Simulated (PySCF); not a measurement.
C₃H₄O₃, SMILES O1COC1C=O.

The structure is a stationary point at r2SCAN-D4/def2-SVP. Other conformers were not sampled.

These are M06-2X/def2-TZVP (PySCF) values and carry that method's errors.

```json
{
 "total_energy": "-342.32839 hartree",
 "point_group": "Cs",
 "highest_occupied_level": "-9.01 eV",
 "lowest_empty_level": "-0.60 eV",
 "orbital_gap": "8.40 eV",
 "dipole_moment": "0.564 e·Å",
 "quadrupole, principal values (traceless, Buckingham form, about the centre of nuclear charge)": "-4.25, -2.19, 6.44 D·Å",
 "mean_static_polarisability": "42.6 bohr³ (6.31 Å³)",
 "polarisability_principal_values": "31.8, 39.3, 56.7 bohr³"
}
```
